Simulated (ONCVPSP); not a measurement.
**PBE ONCV dataset for germanium, scalar-relativistic all-electron reference.**

ONCVPSP 4.0.1 was run on this input:

```
# ATOM AND REFERENCE CONFIGURATION
# atsym  z   nc   nv     iexc    psfile
  Ge 32.00    6    2        4      upf
#
#   n    l    f
    1    0    2.00
    2    0    2.00
    2    1    6.00
    3    0    2.00
    3    1    6.00
    3    2   10.00
    4    0    1.75
    4    1    2.25
#
# PSEUDOPOTENTIAL AND OPTIMIZATION
# lmax
    1
#
#   l,   rc,      ep,       ncon, nbas, qcut
    0    1.35    0.00    4    8    6.00
    1    2.35    0.00    5    8    4.00
#
# LOCAL POTENTIAL
# lloc, lpopt,  rc(5),   dvloc0
    4    5    1.05    4.00
#
# VANDERBILT-KLEINMAN-BYLANDER PROJECTORs
# l, nproj, debl
    0    1    2.50
    1    2    3.70
#
# MODEL CORE CHARGE
# icmod, fcfact, rcfact
    4    0.35    0.00
#
# LOG DERIVATIVE ANALYSIS
# epsh1, epsh2, depsh
   -2.00    5.00    0.02
#
# OUTPUT GRID
# rlmax, drl
    6.00    0.01
#
# TEST CONFIGURATIONS
# ncnf
    4
# nvcnf
#   n    l    f
    2
    4    0    2.00
    4    1    2.00
#
    2
    4    0    2.00
    4    1    1.00
#
    2
    4    0    2.00
    4    1    0.00
#
    2
    4    0    1.00
    4    1    0.00
#
```

Command:

```bash
oncvpsp.x < Ge.dat > Ge.out
```

Output (shortened: citation, most of the input echo, consistency checks and plot data are left out):

```
ONCVPSP  (Optimized Norm-Conservinng Vanderbilt PSeudopotential)
scalar-relativistic version 4.0.1

#   n    l    f        energy (Ha)
    1    0    2.00    -4.0283287E+02
    2    0    2.00    -5.0428961E+01
    2    1    6.00    -4.4068291E+01
    3    0    2.00    -6.2088912E+00
    3    1    6.00    -4.2658939E+00
    3    2   10.00    -1.0936218E+00
    4    0    1.75    -4.4030782E-01
    4    1    2.25    -1.4974021E-01

Reference configufation results
  iterations    27
  all-electron total energy (Ha)   -2.09876084D+03

Begin loop to  construct optimized pseudo wave functions
and semi-local pseudopoentials for all angular momenta

Calculating optimized projector #   1

 for l=   0

    Fraction of norm inside rc  0.151757
    Optimizing pswf for qcut=   5.99 a_B^-1,  ecut=  17.93 Ha

optimize: ERROR ps0norm > uunorm, code will stop
```

The run stopped because the continuity conditions at rc already need more norm inside rc than the all-electron wave has, so norm conservation cannot be met.

The run took about 0.27 s on one core of a shared server CPU.
